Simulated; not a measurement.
Other settings, tried on trans-V(py)2Br4 (C10H10Br4N2V).

```yaml
crystal:
  periodic: [false, false, false]
  atoms:
    - {symbol: Br, position_ang: [2.439217, -0.051593, 0.014682]}
    - {symbol: Br, position_ang: [-2.439712, 0.049951, -0.014916]}
    - {symbol: Br, position_ang: [0.067650, 2.437452, 0.030962]}
    - {symbol: Br, position_ang: [-0.069127, -2.437555, 0.021670]}
    - {symbol: C, position_ang: [0.837418, 0.782917, 2.869431]}
    - {symbol: C, position_ang: [0.859228, 0.807436, 4.267362]}
    - {symbol: C, position_ang: [-0.030734, -0.008588, 4.978264]}
    - {symbol: C, position_ang: [-0.912006, -0.822341, 4.254021]}
    - {symbol: C, position_ang: [-0.873435, -0.793219, 2.856537]}
    - {symbol: C, position_ang: [-0.766195, 0.864181, -2.872049]}
    - {symbol: C, position_ang: [-0.785806, 0.897530, -4.270150]}
    - {symbol: C, position_ang: [0.031465, 0.008688, -4.982473]}
    - {symbol: C, position_ang: [0.839605, -0.882371, -4.262405]}
    - {symbol: C, position_ang: [0.801729, -0.853506, -2.864587]}
    - {symbol: N, position_ang: [-0.013887, -0.003960, 2.171102]}
    - {symbol: N, position_ang: [0.013199, 0.004110, -2.180644]}
    - {symbol: V, position_ang: [-0.000518, -0.000059, 0.006673]}
    - {symbol: H, position_ang: [1.517636, 1.407233, 2.273521]}
    - {symbol: H, position_ang: [1.573659, 1.466448, 4.780923]}
    - {symbol: H, position_ang: [-0.037402, -0.010318, 6.078764]}
    - {symbol: H, position_ang: [-1.632417, -1.483108, 4.756869]}
    - {symbol: H, position_ang: [-1.546383, -1.415622, 2.250444]}
    - {symbol: H, position_ang: [-1.388711, 1.542094, -2.271095]}
    - {symbol: H, position_ang: [-1.439630, 1.617610, -4.783161]}
    - {symbol: H, position_ang: [0.038457, 0.010380, -6.083143]}
    - {symbol: H, position_ang: [1.500296, -1.600681, -4.769054]}
    - {symbol: H, position_ang: [1.416404, -1.533120, -2.257557]}
basis:
  gaussian: {orbitals: cc-pVTZ, fitting: {mean_field: def2-universal-jkfit}, nuclear_model: gaussian}
magnetization: {spin_polarized: true, initial_magnetization: 1}
hamiltonian: {xc: {name: wB97M-V}}
output: {forces: true}
```

```sh
$ dft run in.yaml --threads 2 --pin off --events-out ev --progress --plain --max-ram 22528MiB --backend cuda --devices 0, --max-vram 18GiB
```

It prints (some lines left out):

```
Functional definition: wB97M-V
2412 factors; integrals over basis functions are off by at most 9.1e-1 eV
2412 factors; integrals over basis functions are off by at most 1.0e-6 eV
mean field evaluation 1: about -319362.5866 eV, gradient 5.7e1 eV
mean field evaluation 2: about -318903.5145 eV, gradient 3.9e2 eV
mean field evaluation 4: about -319377.4379 eV, gradient 9.0e0 eV
mean field evaluation 8: about -319377.9052 eV, gradient 3.0e-1 eV
mean field evaluation 16: about -319377.9345 eV, gradient 1.0e-2 eV
mean field evaluation 32: about -319377.8323 eV, gradient 5.0e0 eV
mean field -319377.93454945 eV, -11736.9226125531 hartree, gradient 8.0e-6 eV, S^2 0.768628; 6 other end points of the search recorded, 0 dependent functions left out
reference -319377.93463502 eV, -11736.9226156976 hartree; 124, 123 occupied and 616, 617 virtual orbitals, 2412 factors
Total energy: -319377.93463502 eV, -11736.9226156976 hartree
Atom 0 at     2.439217    -0.051593     0.014682 Å, force    -0.236227     0.016134    -0.001944 eV/Å
Atom 1 at    -2.439712     0.049951    -0.014916 Å, force     0.233570    -0.013278    -0.001010 eV/Å
Atom 2 at     0.067650     2.437452     0.030962 Å, force     0.008057    -0.228888    -0.004444 eV/Å
Atom 3 at    -0.069127    -2.437555     0.021670 Å, force    -0.007004     0.226227    -0.004189 eV/Å
Atom 4 at     0.837418     0.782917     2.869431 Å, force    -0.053468    -0.050911     0.152729 eV/Å
Atom 5 at     0.859228     0.807436     4.267362 Å, force    -0.087415    -0.079282    -0.108373 eV/Å
Atom 6 at    -0.030734    -0.008588     4.978264 Å, force     0.001617     0.000374    -0.282980 eV/Å
Atom 7 at    -0.912006    -0.822341     4.254021 Å, force     0.088913     0.079867    -0.106583 eV/Å
Atom 8 at    -0.873435    -0.793219     2.856537 Å, force     0.051765     0.050461     0.153479 eV/Å
Atom 9 at    -0.766195     0.864181    -2.872049 Å, force     0.016663    -0.020963    -0.187454 eV/Å
Atom 10 at    -0.785806     0.897530    -4.270150 Å, force     0.089974    -0.099582     0.121636 eV/Å
Atom 11 at     0.031465     0.008688    -4.982473 Å, force    -0.000095    -0.002281     0.270032 eV/Å
Atom 12 at     0.839605    -0.882371    -4.262405 Å, force    -0.092892     0.100688     0.119373 eV/Å
Atom 13 at     0.801729    -0.853506    -2.864587 Å, force    -0.014447     0.020036    -0.189049 eV/Å
Atom 14 at    -0.013887    -0.003960     2.171102 Å, force    -0.002983    -0.000737     0.645958 eV/Å
Atom 15 at     0.013199     0.004110    -2.180644 Å, force     0.002012     0.002680    -0.392060 eV/Å
Atom 16 at    -0.000518    -0.000059     0.006673 Å, force     0.001936     0.000934    -0.216805 eV/Å
Atom 17 at     1.517636     1.407233     2.273521 Å, force    -0.440041    -0.402862     0.408872 eV/Å
Atom 18 at     1.573659     1.466448     4.780923 Å, force    -0.448464    -0.412810    -0.321944 eV/Å
Atom 19 at    -0.037402    -0.010318     6.078764 Å, force     0.004139     0.000811    -0.675911 eV/Å
Atom 20 at    -1.632417    -1.483108     4.756869 Å, force     0.451955     0.414061    -0.315626 eV/Å
Atom 21 at    -1.546383    -1.415622     2.250444 Å, force     0.435267     0.401747     0.415349 eV/Å
Atom 22 at    -1.388711     1.542094    -2.271095 Å, force     0.395967    -0.436774    -0.402066 eV/Å
Atom 23 at    -1.439630     1.617610    -4.783161 Å, force     0.417604    -0.458443     0.328268 eV/Å
Atom 24 at     0.038457     0.010380    -6.083143 Å, force    -0.003787    -0.001027     0.678648 eV/Å
Atom 25 at     1.500296    -1.600681    -4.769054 Å, force    -0.422517     0.457212     0.323582 eV/Å
Atom 26 at     1.416404    -1.533120    -2.257557 Å, force    -0.390099     0.436608    -0.407490 eV/Å
Dipole moment:    -0.000196     0.000486    -0.021698 e Å
```

Hardware: 2 threads of AMD EPYC 7R13 on a shared host and a share (18 GiB) of an NVIDIA H100 80GB HBM3. Wall time 76 s, peak host memory 2.5 GiB.
